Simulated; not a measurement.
Frontier orbitals of C2H5InO.

```xyz
9

C     1.013    0.805   -0.205
C    -0.094    1.066    0.498
In   -0.860   -0.438    2.041
O    -1.135   -1.584   -0.302
H     1.467    1.503   -0.910
H     1.562   -0.134   -0.095
H    -0.538    2.051    0.322
H    -0.776   -2.410   -0.635
H    -0.640   -0.859   -0.716
```

Charge 0, multiplicity 1. Correlated methods include outer-core shells of In, which these sets cover unevenly. In: def2 effective core potential. The bonds changed during the relaxation, so this is another structure than the one it started from. Geometry: relaxed with PBE0-D4/def2-TZVP. It is one conformer, not always the lowest. Basis def2-TZVPP.

Orbital energies of one run (eV). Highest occupied ones, from the top: -5.38, -7.53, -8.58, -10.04, -10.74, -12.06, -12.32, -15.23, -15.76, -19.92, -20.04, -20.08, -20.30, -20.31. Empty: -1.24, -0.80, 0.49, 0.86, 1.41, 2.16.

Task: Which functional gave them?
A. ωB97M-V
B. CAM-B3LYP
C. LDA (SPW92)
D. PBE0

Result: D. HOMO energies: PBE0 -5.38, ωB97M-V -7.41, CAM-B3LYP -6.59, LDA (SPW92) -4.60 eV.

Wall times of runs on this molecule (9 atoms): PBE0-D4/def2-TZVPP single point, 3.8 s; B97M-V/def2-TZVPP single point, 14 s; wB97M-V/def2-TZVPP single point, 17 s; PBE0-D4/def2-TZVP relaxation, 65 s; PBE0-D4/def2-TZVP vibrational analysis, 3 min. They ran on 2 threads of Arm Neoverse V1. The hosts were shared with other jobs. The program was a development build.
